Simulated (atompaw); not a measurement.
## PBEsol PAW (atompaw) dataset for tantalum (Ta), scalar-relativistic all-electron reference.

atompaw 4.2.0.5 was run on this input:

```
Ta 73
GGA-PBESOL scalarrelativistic loggrid 2001 logderivrange -9 5 351
6 6 5 4 0 0
6 0 0
6 1 0
5 2 2
0 0 0
c
c
c
c
v
v
c
c
c
v
v
c
c
v
c
2
2.45 2.40 1.80 2.10
n
n
y
-1.05
n
custom rrkj gramschmidtortho besselshape
3 1 troulliermartins
1.40
2.45
2.15
2.45
2.45
2.45
PWSCFOUT
UPFDX 0.0125d0 UPFXMIN -7.d0 UPFZMESH 73.d0
END
```

Command:

```bash
atompaw < Ta.input > Ta.log
```

Output (summary file):

```
[... start of the log left out ...]
   Valence                  :     -713.59367846596763

 PAW parameters:
       lmax =            2
         rc =    2.4570141497412199
        irc =         1491
   rc_shape =    2.4071839451267358
    rc_vloc =    1.8068876600909891
    rc_core =    2.1142323065446451
   Vloc: Norm-conserving Troullier-Martins with l= 3;e=   1.0000E+00
   Projector type: RRKJ pseudization + Gram-Schmidt ortho.
   Bessel compensation charge shape zeroed at   2.4072E+00

 Number of basis functions     6
 No.   n  nodes  l      Energy         Cp coeff         Occ
  1    5    4    0   -0.7429222E+01  0.1000000E+01  0.2000000E+01
  2    6    5    0   -0.1986889E+01  0.7222064E+00  0.0000000E+00
  3    5    3    1   -0.4937725E+01  0.1000000E+01  0.6000000E+01
  4    6    4    1   -0.1462136E+01  0.2097283E+01  0.0000000E+00
  5    5    2    2   -0.2141012E+01  0.1000000E+01  0.2000000E+01
  6  999    3    2   -0.1050000E+01  0.1964310E+00  0.0000000E+00

 Eigenvalues of overlap operator (in the basis of projectors):
    1       -1.19157774E+06
    2        1.87558860E-01
    3        7.19637160E-01
    4        2.62658576E+01
    5        3.83200470E+01
    6        8.70528826E+03

The overlap operator has at least one negative eigenvalue!
It might be not positive definite...
Program is stopping.
This probably means that your projectors are too similar
or that your PAW basis is incomplete.
Advice: try to change your input parameters (f.i. : reference energies).
```

The run stopped because the overlap operator built from these waves and projectors is not positive definite.

The run took about 37 s on one core of a shared server CPU.
